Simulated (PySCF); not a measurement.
C₂H₇NOSe. Atoms are numbered in the order given.

```xyz
12

Se     0.6507     0.4641     0.3413
O     -0.4733     1.8427    -0.0774
H     -1.0536     1.9650     0.6848
N     -0.2103    -1.0131    -0.2113
C     -1.3355    -1.4933     0.5594
C     -0.3141    -1.2566    -1.6344
H     -2.2834    -0.9808     0.3004
H     -1.4786    -2.5718     0.3753
H     -1.1424    -1.3503     1.6313
H     -0.4525    -2.3363    -1.8156
H     -1.1645    -0.7200    -2.0973
H      0.6089    -0.9356    -2.1349
```

Coordinates come from a PBE0-D3(BJ)/def2-SVP optimisation. Other conformers were not sampled.

The numbers are results of PBE/def2-TZVP run with PySCF, not measurements.

ESP charges are fitted to the potential on shells at 1.4 to 2.0 van der Waals radii. Atomic charges (e):

```csv
atom,meta-Löwdin,IAO,ESP fit,Mulliken
Se1,0.42,?,0.01,0.14
O2,-0.67,-0.70,-0.46,-0.48
H3,0.33,?,0.36,0.31
N4,-0.28,-0.34,0.06,-0.15
C5,-0.26,-0.33,-0.41,-0.30
C6,-0.26,-0.33,-0.39,-0.26
H7,0.10,?,0.14,0.11
H8,0.12,?,0.15,0.12
H9,0.13,?,0.11,0.14
H10,0.12,?,0.13,0.12
H11,0.11,?,0.15,0.12
H12,0.13,?,0.14,0.14
```

### Question
Some entries are withheld; supply them. (The exact figures need the calculation; the answer reports its results.)

### Answer

- Se1, IAO: 0.47
- H3, IAO: 0.36
- H7, IAO: 0.13
- H8, IAO: 0.15
- H9, IAO: 0.16
- H10, IAO: 0.14
- H11, IAO: 0.13
- H12, IAO: 0.16

### Question
Give the Mayer and Wiberg (Löwdin basis) orders of the bonds. (An estimate is asked for; the answer gives what the named calculation found.)

### Answer

```json
[
 {"bond": "Se1–O2", "Mayer": "0.97", "Wiberg": "1.51"},
 {"bond": "O2–H3", "Mayer": "0.90", "Wiberg": "1.08"},
 {"bond": "Se1–N4", "Mayer": "1.20", "Wiberg": "1.56"},
 {"bond": "N4–C5", "Mayer": "0.97", "Wiberg": "1.36"},
 {"bond": "N4–C6", "Mayer": "0.97", "Wiberg": "1.36"},
 {"bond": "C5–H7", "Mayer": "0.96", "Wiberg": "0.92"},
 {"bond": "C5–H8", "Mayer": "0.95", "Wiberg": "0.91"},
 {"bond": "C5–H9", "Mayer": "0.96", "Wiberg": "0.91"},
 {"bond": "C6–H10", "Mayer": "0.95", "Wiberg": "0.91"},
 {"bond": "C6–H11", "Mayer": "0.96", "Wiberg": "0.92"},
 {"bond": "C6–H12", "Mayer": "0.96", "Wiberg": "0.91"}
]
```
